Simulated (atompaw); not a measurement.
**ruthenium: PAW (atompaw) pseudisation with PBEsol, scalar-relativistic reference atom.**

* Element: ruthenium (Ru)
* Generator: atompaw 4.2.0.5
* Type: PAW
* Functional: PBEsol
* Relativity: scalar-relativistic
* Frozen core: [Kr]
* Valence charge: 8
* Reference configuration: 4d7 5s0 5p0 (charge +1)
* Partial waves: 5s (bound, empty); 5s channel at 2.2 Ry; 5p (bound, empty); 5p channel at 4.65 Ry; 4d (bound); 4d channel at 0.1 Ry
* Local potential: bessel scheme, radius 2.50 bohr
* Core correction: smooth core density matched at 2.80 bohr
* Augmentation charge: sinc compensation charge, radius 2.35 bohr; PAW radius 3.00 bohr; waves and projectors: bloechl

All-electron outer shells of the reference configuration (PBEsol, scalar-relativistic, ld1.x):

```tsv
shell	level (eV)	outermost node (bohr)	outermost maximum (bohr)
4p	-53.81	0.49	0.98
4d	-12.55	0.48	1.21
5s	-10.46	1.23	2.59
5p	-6.01	1.40	3.29
```

(1) Estimate the cutoffs (Ry, on a coarse ladder) from which the occupation-weighted sum of valence levels, in a spherical-Bessel basis at the reference potential, stays within 10 and 1 mRy of its value at 400 Ry.

(2) What does a ghost test show?

(3) Is the overlap operator S = 1 + Σ q|β⟩⟨β| positive definite (Bessel basis up to 400 Ry)?

## Answers

(1) 21 Ry and 30 Ry.

(2) No extra level below or beside the all-electron valence levels (s, p, d, f tested).

(3) Yes: its lowest eigenvalue is 0.43 (s channel).

Timing: the atompaw run behind this took 5.4 s of wall time on one thread (processor not recorded).
